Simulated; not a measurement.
Charge is removed step by step from the 6d3/2 level of U, starting from [Rn] 5f3 6d(3/2: 1, 5/2: 0) 7s2. Method: Dirac Kohn-Sham, PBE, spin-unpolarised, spherical densities, point nucleus; open shells fill j = l - 1/2 first; computed with a radial shooting solver on a logarithmic mesh with Libxc functionals.

[
 {"removed (e)": "0", "E - E(0) (eV)": "0.000", "eigenvalue (eV)": "-2.517", "E minus straight line (eV)": "0.000"},
 {"removed (e)": "0.25", "E - E(0) (eV)": "0.813", "eigenvalue (eV)": "-4.008", "E minus straight line (eV)": "-0.601"},
 {"removed (e)": "0.5", "E - E(0) (eV)": "2.012", "eigenvalue (eV)": "-5.600", "E minus straight line (eV)": "-0.817"},
 {"removed (e)": "0.75", "E - E(0) (eV)": "3.621", "eigenvalue (eV)": "-7.280", "E minus straight line (eV)": "-0.624"},
 {"removed (e)": "1", "E - E(0) (eV)": "5.659", "eigenvalue (eV)": "-9.039", "E minus straight line (eV)": "0.000"}
]

Removing the whole electron costs 5.659 eV by Delta-SCF, against 2.517 eV from minus the eigenvalue at the starting occupation. Slater's transition state (half an electron removed) gives 5.600 eV. Integrating minus the eigenvalue over the occupation (Janak's theorem) gives 5.659 eV. The mean slope of the eigenvalue, de/dn, is 6.52 eV per electron. Ionisation energy of U in the NIST Atomic Spectra Database: 6.194 eV (measured).

Beside tabulated values, note that spin-unpolarised runs miss the spin-polarisation part of the exchange energy of open shells.

Timing: 5 timed runs behind this needed 0.25 to 0.27 s of wall time each (median 0.26 s), on one thread (processor not recorded).
